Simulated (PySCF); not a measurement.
C$_{5}$H$_{5}$In, charge -1, doublet, at the geometry of the source list (a state made from the parent by changing its charge; the spin is typed, not shown lowest) (all electrons, no relativity) (in this run its highest filled SCF level lies above zero, so its values depend strongly on the basis, on diffuse functions most of all). Base run: HF/STO-3G (PySCF).

Geometry (Å):
```xyz
11

In     1.5018     0.1517    -1.5464
C      0.3699    -1.0409     0.4835
C     -0.6382    -0.9011    -0.4839
C     -0.9192     0.4690    -0.6232
C     -0.0839     1.1748     0.2572
C      0.7138     0.2412     0.9412
H      0.7270    -1.9745     0.8930
H     -1.1907    -1.7074    -0.9441
H     -1.7236     0.8911    -1.2075
H     -0.1352     2.2331     0.4667
H      1.3782     0.4631     1.7637
```
Charge -1, spin multiplicity 2.
Orbitals are unrestricted.
All else is at PySCF's defaults.

Each row names what was changed in the base input (with any setting that the change needs).

```tsv
change	E (Eh)	HOMO (eV)	<S^2>	core-seconds (rough)	outcome
base	-5872.51406	6.37	0.769	1	converged
functional = camb3lyp	-5875.82997	7.20	0.751	20	converged
functional = pw91,pw91	-	-	-	-	not converged
functional = pw6b95	-5878.01181	8.36	0.751	10	converged
functional = wb97x_v	-	-	-	-	cut at the time limit
functional = tpssh	-5875.68034	8.81	0.752	20	converged
functional = m06l	-5875.85284	9.17	0.753	20	converged
functional = scan	-5876.18846	9.13	0.752	20	converged
functional = pbe0; dispersion = d3bjm	-5875.32797	8.42	0.751	10	converged
functional = b3lyp	-5875.77045	8.63	0.751	10	converged
functional = pbe0; dispersion = d3bj	-5875.31743	8.42	0.751	10	converged
functional = blyp	-	-	-	-	not converged
functional = b97-1	-5875.50707	8.70	0.751	10	converged
```

Totals shift with the method and basis; they matter in differences.

Open shells are given as the SCF converged; they aren't shown to be the lowest states, and a large step between rows can be another state.
